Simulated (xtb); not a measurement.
Method: GFN2-xTB (xtb).

```
xtb start.xyz --ohess tight --gfn 2 --chrg 0 --uhf 0 --iterations 400

# start.xyz
11

N      1.473517    -0.568010    -0.396866
C      0.231216    -0.467137     0.358763
C     -1.065329    -0.288062    -0.375194
C     -0.492677     0.845685     0.427375
H      1.454938     0.018916    -1.229819
H      2.261308    -0.238365     0.160227
H      0.197224    -1.091951     1.249203
H     -1.046007    -0.212269    -1.455789
H     -1.938258    -0.799205     0.014409
H     -0.093542     1.696308    -0.111712
H     -0.982391     1.104091     1.359403
```

Output:

```
[...]
         :::::::::::::::::::::::::::::::::::::::::::::::::::::
         ::                     SUMMARY                     ::
         :::::::::::::::::::::::::::::::::::::::::::::::::::::
         :: total energy             -12.870401988687 Eh    ::
         :: gradient norm              0.000133512675 Eh/a0 ::
         :: HOMO-LUMO gap              8.551576102462 eV    ::
         ::.................................................::
         :: SCC energy               -13.058446995547 Eh    ::
         :: -> isotropic ES            0.011767559321 Eh    ::
         :: -> anisotropic ES          0.004148438461 Eh    ::
         :: -> anisotropic XC          0.010624146393 Eh    ::
         :: -> dispersion             -0.004619124526 Eh    ::
         :: repulsion energy           0.188045006860 Eh    ::
         :: add. restraining           0.000000000000 Eh    ::
         :: total charge              -0.000000000000 e     ::
         :::::::::::::::::::::::::::::::::::::::::::::::::::::

           -------------------------------------------------
          |                Numerical Hessian                |
           -------------------------------------------------
step length          :   0.00500
SCC accuracy         :   0.30000
Hessian scale factor :   1.00000
frozen atoms in %    :   0.00000    0
RMS gradient         :   0.00013
estimated CPU  time      0.00 min
estimated wall time      0.00 min

writing file <hessian>.

 projected vibrational frequencies (cm⁻¹)
eigval :       -0.00    -0.00    -0.00     0.00     0.00     0.00
eigval :      238.43   374.49   395.45   795.24   835.61   859.57
eigval :      927.90   950.14  1005.66  1053.04  1070.78  1095.64
eigval :     1124.01  1153.76  1225.34  1256.48  1386.37  1438.08
eigval :     1487.06  1554.25  3034.54  3078.04  3088.09  3092.62
eigval :     3109.45  3376.52  3415.95
           -------------------------------------------------
          |                Property Printout                |
           -------------------------------------------------

    * Orbital Energies and Occupations

         #    Occupation            Energy/Eh            Energy/eV
      -------------------------------------------------------------
         1        2.0000           -0.6465215             -17.5927
         2        2.0000           -0.6088759             -16.5684
         3        2.0000           -0.5664458             -15.4138
         4        2.0000           -0.5637808             -15.3413
         5        2.0000           -0.5314384             -14.4612
         6        2.0000           -0.5124223             -13.9437
         7        2.0000           -0.4954821             -13.4828
         8        2.0000           -0.4606413             -12.5347
         9        2.0000           -0.4474899             -12.1768
        10        2.0000           -0.4428465             -12.0505
        11        2.0000           -0.4172192             -11.3531
        12        2.0000           -0.3600538              -9.7976 (HOMO)
        13                         -0.0457892              -1.2460 (LUMO)
        14                          0.0528631               1.4385
        15                          0.1052600               2.8643
        16                          0.1206909               3.2842
        17                          0.1425770               3.8797
        18                          0.1858786               5.0580
        19                          0.1987860               5.4092
        20                          0.2965464               8.0694
        21                          0.3110054               8.4629
        22                          0.3469262               9.4403
        23                          0.3496979               9.5158
      -------------------------------------------------------------
                  HL-Gap            0.3142647 Eh            8.5516 eV
             Fermi-level           -0.2029215 Eh           -5.5218 eV

     #   Z          covCN         q      C6AA      α(0)
     1   7 N        2.629    -0.335    28.628     7.947
     2   6 C        3.787     0.055    19.674     6.317
     3   6 C        3.806    -0.073    21.885     6.660
     4   6 C        3.805    -0.084    22.090     6.691
     5   1 H        0.860     0.144     1.441     1.880
     6   1 H        0.860     0.140     1.473     1.901
     7   1 H        0.925     0.029     2.602     2.522
     8   1 H        0.926     0.036     2.501     2.473
     9   1 H        0.926     0.032     2.553     2.499
    10   1 H        0.926     0.028     2.620     2.531
    11   1 H        0.926     0.028     2.621     2.532

 Mol. C6AA /au·bohr⁶  :        873.931724
 Mol. C8AA /au·bohr⁸  :      18373.689417
 Mol. α(0) /au        :         43.952759

Wiberg/Mayer (AO) data.
largest (>0.10) Wiberg bond orders for each atom

 ---------------------------------------------------------------------------
     #   Z sym  total        # sym  WBO       # sym  WBO       # sym  WBO
 ---------------------------------------------------------------------------
     1   7 N    3.037 --     2 C    1.038     5 H    0.963     6 H    0.962
     2   6 C    3.942 --     1 N    1.038     3 C    0.978     7 H    0.968
                             4 C    0.953
     3   6 C    3.944 --     9 H    0.982     8 H    0.979     2 C    0.978
                             4 C    0.972
     4   6 C    3.937 --    11 H    0.982    10 H    0.981     3 C    0.972
                             2 C    0.953
     5   1 H    0.979 --     1 N    0.963
     6   1 H    0.980 --     1 N    0.962
     7   1 H    0.999 --     2 C    0.968
     8   1 H    0.999 --     3 C    0.979
     9   1 H    0.999 --     3 C    0.982
    10   1 H    0.999 --     4 C    0.981
    11   1 H    0.999 --     4 C    0.982
 ---------------------------------------------------------------------------

Topologies differ in total number of bonds
Writing topology from bond orders to xtbtopo.mol

molecular dipole:
                 x           y           z       tot (Debye)
 q only:        0.077       0.173       0.003
   full:        0.063       0.525       0.054       1.350
molecular quadrupole (traceless):
                xx          xy          yy          xz          yz          zz
 q only:        0.737       1.166      -1.215       0.033      -0.610       0.478
  q+dip:        0.583       3.165      -2.378      -0.100      -2.029       1.796
   full:        0.923       3.088      -2.536      -0.006      -1.837       1.613

           -------------------------------------------------
          |                Geometry Summary                 |
           -------------------------------------------------

      molecular mass/u    :       57.0944962
   center of mass at/Å    :        0.0778110      -0.1070629      -0.0078570
  moments of inertia/u·Å² :        0.3068337E+02   0.7629851E+02   0.8696572E+02
rotational constants/cm⁻¹ :        0.5494061E+00   0.2209432E+00   0.1938423E+00

 * 11 selected distances

     #   Z          #   Z                                           value/Å
     1   7 N        2   6 C                                       1.4324575
     2   6 C        3   6 C                                       1.4936711
     2   6 C        4   6 C                                       1.5080230 (max)
     3   6 C        4   6 C                                       1.5043855
     1   7 N        5   1 H                                       1.0143584 (min)
     1   7 N        6   1 H                                       1.0151026
     2   6 C        7   1 H                                       1.0841075
     3   6 C        8   1 H                                       1.0797237
     3   6 C        9   1 H                                       1.0787779
     4   6 C       10   1 H                                       1.0806527
     4   6 C       11   1 H                                       1.0790194

 * 4 distinct bonds (by element types)

   Z      Z             #   av. dist./Å        max./Å        min./Å
   1 H    6 C           5     1.0804562     1.0841075     1.0787779
   6 C    6 C           3     1.5020265     1.5080230     1.4936711
   1 H    7 N           2     1.0147305     1.0151026     1.0143584
   6 C    7 N           1     1.4324575     1.4324575     1.4324575

           -------------------------------------------------
          |               Frequency Printout                |
           -------------------------------------------------
 projected vibrational frequencies (cm⁻¹)
eigval :       -0.00    -0.00    -0.00     0.00     0.00     0.00
eigval :      238.43   374.49   395.45   795.24   835.61   859.57
eigval :      927.90   950.14  1005.66  1053.04  1070.78  1095.64
eigval :     1124.01  1153.76  1225.34  1256.48  1386.37  1438.08
eigval :     1487.06  1554.25  3034.54  3078.04  3088.09  3092.62
eigval :     3109.45  3376.52  3415.95
 reduced masses (amu)
   1:  9.16   2: 10.76   3: 10.13   4: 10.77   5: 11.32   6:  8.66   7:  1.67   8:  7.95
   9:  8.28  10:  1.71  11:  2.12  12:  8.74  13:  6.70  14:  5.24  15:  5.81  16:  4.45
  17:  3.60  18:  2.52  19:  7.14  20:  4.34  21:  7.49  22:  4.04  23:  5.87  24:  2.05
  25:  5.91  26:  2.34  27:  1.79  28:  1.65  29:  1.70  30:  1.70  31:  2.09  32:  1.54
  33:  2.04
 IR intensities (km·mol⁻¹)
   1:  0.91   2:  0.19   3:  0.55   4:  0.56   5:  0.07   6:  1.01   7: 53.75   8:  7.03
   9:  3.19  10:  0.47  11: 18.53  12: 26.07  13: 34.68  14: 83.71  15: 70.17  16:  6.41
  17:  9.17  18:  2.58  19:  6.34  20:  0.05  21: 17.11  22:  0.95  23: 39.41  24:  0.09
  25: 15.87  26: 36.93  27: 29.75  28: 27.20  29:  8.82  30: 28.60  31: 70.46  32: 13.10
  33:  8.71
 Raman intensities (Ä⁴*amu⁻¹)
   1:  0.00   2:  0.00   3:  0.00   4:  0.00   5:  0.00   6:  0.00   7:  0.00   8:  0.00
   9:  0.00  10:  0.00  11:  0.00  12:  0.00  13:  0.00  14:  0.00  15:  0.00  16:  0.00
  17:  0.00  18:  0.00  19:  0.00  20:  0.00  21:  0.00  22:  0.00  23:  0.00  24:  0.00
  25:  0.00  26:  0.00  27:  0.00  28:  0.00  29:  0.00  30:  0.00  31:  0.00  32:  0.00
  33:  0.00
 output can be read by thermo (or use thermo option).
Molecule has no symmetry elements
It seems to be the C1 point group
 writing <g98.out> molden fake output.
 recommended (thermochemical) frequency scaling factor: 1.0
           -------------------------------------------------
          |             Thermodynamic Functions             |
           -------------------------------------------------

c1  symmetry found (for desy threshold:  0.10E+00) used in thermo

          ...................................................
          :                      SETUP                      :
          :.................................................:
          :  # frequencies                          27      :
          :  # imaginary freq.                       0      :
          :  linear?                             false      :
          :  only rotor calc.                    false      :
          :  symmetry                               c1      :
          :  rotational number                       1      :
          :  scaling factor                  1.0000000      :
          :  rotor cutoff                   50.0000000 cm⁻¹ :
          :  imag. cutoff                  -20.0000000 cm⁻¹ :
          :.................................................:

    mode    ω/cm⁻¹     T·S(HO)/kcal·mol⁻¹    T·S(FR)/kcal·mol⁻¹   T·S(vib)
   ------------------------------------------------------------------------
       1    238.43    -0.54102 ( 99.81%)    -0.59349 (  0.19%)    -0.54112
   ------------------------------------------------------------------------

   temp. (K)  partition function   enthalpy   heat capacity  entropy
                                   cal/mol     cal/K/mol   cal/K/mol   J/K/mol
 298.15  VIB   2.31                 1048.204      9.978      5.184
         ROT  0.345E+05              888.752      2.981     23.743
         INT  0.798E+05             1936.957     12.959     28.928
         TR   0.417E+27             1481.254      4.968     38.030
         TOT                        3418.2107    17.9267    66.9577   280.1508

       T/K    H(0)-H(T)+PV         H(T)/Eh          T*S/Eh         G(T)/Eh
   ------------------------------------------------------------------------
    298.15    0.544727E-02    0.102093E+00    0.318137E-01    0.702792E-01
   ------------------------------------------------------------------------

         :::::::::::::::::::::::::::::::::::::::::::::::::::::
         ::                  THERMODYNAMIC                  ::
         :::::::::::::::::::::::::::::::::::::::::::::::::::::
         :: total free energy         -12.800122820104 Eh   ::
         ::.................................................::
         :: total energy              -12.870401988687 Eh   ::
         :: zero point energy           0.096645644392 Eh   ::
         :: G(RRHO) w/o ZPVE           -0.026366475809 Eh   ::
         :: G(RRHO) contrib.            0.070279168583 Eh   ::
         :::::::::::::::::::::::::::::::::::::::::::::::::::::

optimized geometry written to: xtbopt.xyz

           -------------------------------------------------
          | TOTAL ENERGY              -12.870401988687 Eh   |
          | TOTAL ENTHALPY            -12.768309078803 Eh   |
          | TOTAL FREE ENERGY         -12.800122820104 Eh   |
          | GRADIENT NORM               0.000133508245 Eh/α |
          | HOMO-LUMO GAP               8.551576927903 eV   |
           -------------------------------------------------

------------------------------------------------------------------------
```

Cost: around 0.4 core-seconds (rough).
